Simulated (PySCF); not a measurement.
ClF2GaH2O, neutral, multiplicity 1.

```xyz
7

Ga     0.1188     0.1985     0.0000
F      0.8998     0.7241    -1.4843
F      0.8998     0.7241     1.4843
Cl    -1.9610    -0.2363     0.0000
O      1.2302    -1.5345     0.0000
H      1.8089    -1.4469     0.7781
H      1.8089    -1.4469    -0.7781
```
Charge 0, spin multiplicity 1.

Geometry optimised at r2SCAN-D4/def2-SVP. The structure was generated by enumeration; whether it is a known compound was not checked.

Computed with PBE0/pcSseg-1 (PySCF). Non-relativistic, no solvent.

Computed absolute GIAO shielding of each atom: isotropic value and principal components (ppm):
```tsv
atom	σ(iso)	σ11	σ22	σ33	span
Ga1	1590.9	1337.7	1619.4	1815.5	477.9
F2	357.3	294.7	346.0	431.3	136.6
F3	357.3	294.7	346.0	431.3	136.6
Cl4	1007.0	947.4	969.8	1103.8	156.3
O5	286.7	247.4	305.3	307.4	59.9
H6	27.9	19.5	24.2	40.1	20.6
H7	27.9	19.5	24.2	40.1	20.6
```
